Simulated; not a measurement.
The californium ion Cf3+, 95 electrons, occupied as [Rn] 5f7 7p2 (not the ground configuration).

Calculated with a radial shooting solver on a logarithmic mesh with Libxc functionals: Dirac Kohn-Sham, LDA (Slater exchange, Perdew-Wang correlation), spin-unpolarised, spherical densities, finite nucleus; open shells are shared between the two j in proportion to 2j + 1; Fermi nuclear charge, rms radius 5.84 fm (estimated from 0.836 A^(1/3) + 0.57 fm).

Energy parts (eV):
total: -899506.61
kinetic: 1141343.69
electron-nucleus: -2354802.58
Hartree: 328128.66
exchange-correlation: -14176.39

Orbitals (lengths in bohr, moments of r in powers of bohr):
1s1/2: occ. 2; eigenvalue (eV) -135058.3; <r> 0.01241; <r^2> 0.0002184
2s1/2: occ. 2; eigenvalue (eV) -25891.15; <r> 0.05120; <r^2> 0.003181
2p1/2: occ. 2; eigenvalue (eV) -25065.61; <r> 0.04102; <r^2> 0.002153
2p3/2: occ. 4; eigenvalue (eV) -19805.54; <r> 0.05210; <r^2> 0.003311
3s1/2: occ. 2; eigenvalue (eV) -6702.289; <r> 0.1337; <r^2> 0.02063
3p1/2: occ. 2; eigenvalue (eV) -6316.028; <r> 0.1250; <r^2> 0.01837
3p3/2: occ. 4; eigenvalue (eV) -5084.230; <r> 0.1448; <r^2> 0.02441
3d3/2: occ. 4; eigenvalue (eV) -4469.768; <r> 0.1244; <r^2> 0.01816
3d5/2: occ. 6; eigenvalue (eV) -4229.254; <r> 0.1301; <r^2> 0.01975
4s1/2: occ. 2; eigenvalue (eV) -1803.813; <r> 0.2889; <r^2> 0.09441
4p1/2: occ. 2; eigenvalue (eV) -1624.644; <r> 0.2859; <r^2> 0.09324
4p3/2: occ. 4; eigenvalue (eV) -1293.025; <r> 0.3242; <r^2> 0.1194
4d3/2: occ. 4; eigenvalue (eV) -1007.739; <r> 0.3184; <r^2> 0.1168
4d5/2: occ. 6; eigenvalue (eV) -948.1946; <r> 0.3294; <r^2> 0.1248
4f5/2: occ. 6; eigenvalue (eV) -572.0468; <r> 0.3131; <r^2> 0.1141
4f7/2: occ. 8; eigenvalue (eV) -555.7167; <r> 0.3184; <r^2> 0.1179
5s1/2: occ. 2; eigenvalue (eV) -448.8925; <r> 0.5891; <r^2> 0.3882
5p1/2: occ. 2; eigenvalue (eV) -375.4286; <r> 0.6073; <r^2> 0.4144
5p3/2: occ. 4; eigenvalue (eV) -290.1808; <r> 0.6872; <r^2> 0.5301
5d3/2: occ. 4; eigenvalue (eV) -181.8241; <r> 0.7520; <r^2> 0.6417
5d5/2: occ. 6; eigenvalue (eV) -169.0085; <r> 0.7789; <r^2> 0.6882
5f5/2: occ. 3; eigenvalue (eV) -50.0120; <r> 1.041; <r^2> 1.283
5f7/2: occ. 4; eigenvalue (eV) -48.0556; <r> 1.065; <r^2> 1.341
6s1/2: occ. 2; eigenvalue (eV) -98.9188; <r> 1.258; <r^2> 1.764
6p1/2: occ. 2; eigenvalue (eV) -75.7508; <r> 1.374; <r^2> 2.111
6p3/2: occ. 4; eigenvalue (eV) -60.0009; <r> 1.582; <r^2> 2.798
7p1/2: occ. 0.666667; eigenvalue (eV) -23.6748; <r> 3.153; <r^2> 11.02
7p3/2: occ. 1.33333; eigenvalue (eV) -20.6982; <r> 3.525; <r^2> 13.75

The highest occupied level is 7p3/2 at -20.698 eV. The electron density at the nucleus is 1.023e+07 e/bohr^3.

Timing: the calculation behind this took 0.16 s (wall time) on one thread (processor not recorded).
